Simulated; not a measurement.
Fr71+, 16 electrons, occupied as [Ne] 3s2 3p4. Method: scalar-relativistic Kohn-Sham, BLYP, spin-polarised, spherical densities, finite nucleus; open shells are filled with parallel spins first (spin-orbit coupling, left out, can overturn this in heavy ions); Fermi nuclear charge, rms radius 5.6951 fm; computed with a radial shooting solver on a logarithmic mesh with Libxc functionals.

Unscreened Slater integrals over Kohn-Sham orbitals (cm^-1). They are taken over the spin-up orbitals.

F0(3p,3p): 1314100
F2(3p,3p): 653820
F0(3p,3s): 1311200
G1(3p,3s): 851120
F0(3p,2p): 1739900
F2(3p,2p): 452920
G0(3p,2p): 183260
G2(3p,2p): 203080
F0(3s,3s): 1311700
F0(3s,2p): 1711700
G1(3s,2p): 182670
F0(2p,2p): 3540600
F2(2p,2p): 1667600

Derived for the open shells (J is the average intra-shell exchange parameter used in DFT+U). 3p: J = F2/5 = 130800 cm^-1.

The calculation behind this took 0.11 s of wall time on one thread (processor not recorded).
